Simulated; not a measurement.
Results of a calculation; reference values are marked as such.
Pa XLII, 50 electrons, occupied as [Kr] 4d10 4f4.

Code: a radial shooting solver on a logarithmic mesh with Libxc functionals. Model: Dirac Kohn-Sham, PBE, spin-unpolarised, spherical densities, finite nucleus; open shells fill j = l - 1/2 first; Fermi nuclear charge, rms radius 5.6995 fm.

Energy parts (hartree):
total: -26286.2976
kinetic: 32162.6685
electron-nucleus: -64527.9625
Hartree: 6478.7955
exchange-correlation: -399.7990

Orbitals (lengths in bohr, moments of r in powers of bohr; <r^-3> diverges for s and p1/2; r(90%) holds 90 % of the orbital's charge):
| orbital | occ. | eigenvalue (hartree) | r(90%) | <r^-3> | <r^2> |
|---|---|---|---|---|---|
| 1s1/2 | 2 | -4201.187 | 0.0257 | - | 0.0002703 |
| 2s1/2 | 2 | -831.8200 | 0.0909 | - | 0.003988 |
| 2p1/2 | 2 | -804.7832 | 0.0788 | - | 0.002751 |
| 2p3/2 | 4 | -671.5399 | 0.0922 | 33960 | 0.003917 |
| 3s1/2 | 2 | -254.7447 | 0.220 | - | 0.02555 |
| 3p1/2 | 2 | -242.4123 | 0.212 | - | 0.02295 |
| 3p3/2 | 4 | -211.4777 | 0.236 | 8496 | 0.02890 |
| 3d3/2 | 4 | -191.7625 | 0.211 | 1506 | 0.02169 |
| 3d5/2 | 6 | -185.4384 | 0.218 | 1168 | 0.02326 |
| 4s1/2 | 2 | -104.9693 | 0.443 | - | 0.1094 |
| 4p1/2 | 2 | -99.41301 | 0.443 | - | 0.1078 |
| 4p3/2 | 4 | -90.28225 | 0.483 | 2578 | 0.1290 |
| 4d3/2 | 4 | -81.45749 | 0.480 | 445.1 | 0.1230 |
| 4d5/2 | 6 | -79.65266 | 0.491 | 339.3 | 0.1290 |
| 4f5/2 | 4 | -68.69403 | 0.464 | 89.97 | 0.1090 |
| 4f7/2 | 0 | -68.16604 | 0.468 | 84.88 | 0.1114 |

The highest occupied level is 4f5/2 at -1869.3 eV. The density falls to 0.001 e/bohr^3 at r = 0.97 bohr.

The run behind this took 0.12 s of wall time on one thread (processor not recorded).
